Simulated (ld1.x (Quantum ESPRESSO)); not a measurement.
Pseudopotential generation for Cf (Z = 98): RRKJ, LDA (PZ), scalar-relativistic.

```
Element                 : Cf
Generator               : ld1.x (Quantum ESPRESSO) 7.5
Type                    : norm-conserving RRKJ (Kleinman–Bylander form)
Functional              : LDA (PZ)
Relativity              : scalar-relativistic
Frozen core             : [Rn]
Valence charge          : 12
Reference configuration : 5f10 6d0 7s2 7p0
Partial waves           : 7s (bound): rc 3.15 bohr; 7p (bound, empty): rc 3.55 bohr; 6d (bound, empty): rc 4.00 bohr; 5f (bound): rc 1.00 bohr
Local potential         : all-electron potential smoothed inside 1.35 bohr (lloc = -2)
Core correction         : none
```

Q: Is a potential produced?

A: No. ld1.x (Quantum ESPRESSO) 7.5 stopped with "compute_chi: n is too large": the Bessel-function wave could not be built (negative determinant in compute_phi), and the routine for χ then failed on it.

The calculation behind this lasted 0.59 s of wall time on one thread (processor not recorded).
